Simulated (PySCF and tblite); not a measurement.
Values are calculated unless marked as measured or tabulated.
C₇H₁₀O, numbered as in [OH:1][C@@H:2]1[CH2:3][C@H:4]2[CH:5]=[CH:6][C@@H:7]1[CH2:8]2.

Conformers came from 60 starts (ETKDG and KDG, MMFF94s, GFN2-xTB); geometries are GFN2-xTB. Energies: B3LYP-D3(BJ)/def2-SVP (IEF-PCM, dichloromethane), with GFN2-xTB thermal terms (modes under about 100 cm⁻¹ blended into free rotors). Symmetry numbers and mirror images are counted. Conformers within 2.5 kcal/mol (GFN2-xTB free energy) were kept, 3 at most. Programs: PySCF with density fitting and tblite.

Torsions listed: H1–O1–C2–C3. The 5-ring runs over atoms 2–3–4–8–7. The 5-ring runs over atoms 4–5–6–7–8.

```tsv
conformer	shape	symmetry	dipole D
1	5-ring envelope (ring torsions 37, -58, 58, -36, -1°); 5-ring envelope (ring torsions 0, 34, -50, 50, -34°); 60°	C1	1.78
2	5-ring envelope (ring torsions 36, -58, 58, -37, 0°); 5-ring envelope (ring torsions 0, 33, -50, 50, -34°); 174°	C1	1.51
3	5-ring envelope (ring torsions 37, -58, 58, -37, 0°); 5-ring envelope (ring torsions 0, 33, -50, 50, -34°); -64°	C1	1.88
```

Which of these conformers is the most populated at 298.15 K, and with what share?

Conformer 2, about 59 %.

Give the DFT energies and free energies relative to the lowest, and all weights.


| conformer | shape | E(DFT) kcal/mol | G(298.15 K) kcal/mol | weight % |
| --- | --- | --- | --- | --- |
| 1 | 5-ring envelope (ring torsions 37, -58, 58, -36, -1°); 5-ring envelope (ring torsions 0, 34, -50, 50, -34°); 60° | 0.58 | 0.74 | 17.0 |
| 2 | 5-ring envelope (ring torsions 36, -58, 58, -37, 0°); 5-ring envelope (ring torsions 0, 33, -50, 50, -34°); 174° | 0.00 | 0.00 | 59.3 |
| 3 | 5-ring envelope (ring torsions 37, -58, 58, -37, 0°); 5-ring envelope (ring torsions 0, 33, -50, 50, -34°); -64° | 0.58 | 0.55 | 23.7 |

How does its share change from 250 K to 350 K?

From 64 % to 56 %; the mixing entropy goes from 1.78 to 1.97 cal/(mol K).

The calculation behind this (18 atoms in its input) took 2.8 min of wall time on one thread of Arm Neoverse V1. The host was shared with other jobs.
